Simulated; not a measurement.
Q: The mean radii <r> (bohr) of the occupied orbitals of an atom or ion are listed with their occupations. All-electron calculation, scalar-relativistic Kohn-Sham, SCAN, spin-polarised, spherical densities, finite nucleus; meta-GGA in the generalised Kohn-Sham scheme; Fermi nuclear charge, rms radius of each element as measured or else 0.836 A^(1/3) + 0.57 fm. Program: a radial shooting solver on a logarithmic mesh with Libxc functionals.

| orbital | occ. | <r> |
|---|---|---|
| 1s down | 1 | 0.01504 |
| 1s up | 1 | 0.01504 |
| 2s up | 1 | 0.06323 |
| 2s down | 1 | 0.06323 |
| 2p up | 3 | 0.05800 |
| 2p down | 3 | 0.05800 |
| 3s up | 1 | 0.1623 |
| 3s down | 1 | 0.1622 |
| 3p up | 3 | 0.1649 |
| 3p down | 3 | 0.1648 |
| 3d up | 5 | 0.1496 |
| 3d down | 5 | 0.1495 |
| 4s up | 1 | 0.3382 |
| 4s down | 1 | 0.3385 |
| 4p up | 3 | 0.3547 |
| 4p down | 3 | 0.3551 |
| 4d up | 5 | 0.3576 |
| 4d down | 5 | 0.3581 |
| 4f up | 2 | 0.3355 |

Name the element and its charge. Open shells, if any, are filled with parallel spins first.

A: Z = 86, radon, charge +38: Rn38+ in [Kr] 4d10 4f2. The 1s radius gives Z: for a bare nucleus <r> = (2 gamma + 1)/(2Z) with gamma = sqrt(1 - (Z/c)^2), 0.01487 bohr for Z = 86, and screening makes it slightly larger (0.01504 here). The occupations add up to 48, and the charge is Z minus that.

Timing: the run behind this needed 0.2 s (wall time) on one thread (processor not recorded).
